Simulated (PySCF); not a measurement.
**`C[P@](=O)(C[SiH3])C(F)(F)F`, C3H8F3OPSi**

Geometry:
| atom | x (Å) | y (Å) | z (Å) |
| --- | --- | --- | --- |
| C1 | 2.082 | -1.011 | 0.099 |
| P2 | 0.556 | -0.233 | 0.738 |
| O3 | 0.456 | -0.171 | 2.194 |
| C4 | -0.876 | -0.895 | -0.147 |
| Si5 | -2.435 | 0.157 | 0.225 |
| C6 | 0.743 | 1.505 | 0.024 |
| F7 | 1.967 | 1.982 | 0.286 |
| F8 | 0.582 | 1.566 | -1.307 |
| F9 | -0.139 | 2.351 | 0.561 |
| H10 | 2.164 | -0.928 | -0.981 |
| H11 | 2.067 | -2.060 | 0.392 |
| H12 | 2.932 | -0.527 | 0.580 |
| H13 | -0.663 | -0.950 | -1.212 |
| H14 | -1.004 | -1.908 | 0.236 |
| H15 | -2.462 | 0.541 | 1.630 |
| H16 | -2.419 | 1.313 | -0.670 |
| H17 | -3.557 | -0.722 | -0.112 |

Computed with GIAO HF/pcSseg-1 magnetisability, rotational g tensor and spin-rotation constants, non-relativistic, gas phase in PySCF 2.14.0. Geometry: GFN2-xTB.

Task: Give the nuclear spin-rotation constants along the inertial axes (H = +C I·J) beside the isotropic shieldings.

Result: Rotational constants 1.4571, 1.0259, 0.8136 GHz. A star marks the isotopologue with that one atom substituted, in its own axes.
```csv
atom,isotope,Caa (kHz),Cbb (kHz),Ccc (kHz),mean (kHz),σ (ppm)
P2,31P,2.428,1.709,1.012,1.716,340.1
F7,19F,0.953,1.430,0.643,1.009,305.7
F8,19F,1.349,1.139,0.645,1.044,306.2
F9,19F,1.516,1.034,0.718,1.089,300.3
H10,1H,-0.169,-0.105,-0.005,-0.093,31.1
H11,1H,-0.151,0.016,-0.102,-0.079,30.5
H12,1H,0.000,-0.114,-0.074,-0.062,29.9
H13,1H,-0.159,-0.131,0.000,-0.096,31.6
H14,1H,-0.121,-0.014,-0.108,-0.081,31.1
H15,1H,-0.131,-0.101,0.031,-0.067,27.9
H16,1H,-0.117,0.016,-0.073,-0.058,28.2
H17,1H,0.025,-0.095,-0.066,-0.045,28.3
C1,13C*,0.181,0.142,0.098,0.140,176.9
O3,17O*,-0.114,-0.073,-0.132,-0.106,271.0
C4,13C*,0.167,0.128,0.081,0.125,187.0
Si5,29Si*,-0.741,-0.502,-0.403,-0.549,459.1
C6,13C*,0.397,0.273,0.224,0.298,78.6
```
For the geometry as given, no vibrational averaging.

The PySCF run behind this (17 atoms in its input) took 28 s on one thread of Intel Xeon 6975P-C, with a peak memory of 1 GiB. The host was shared with other jobs.
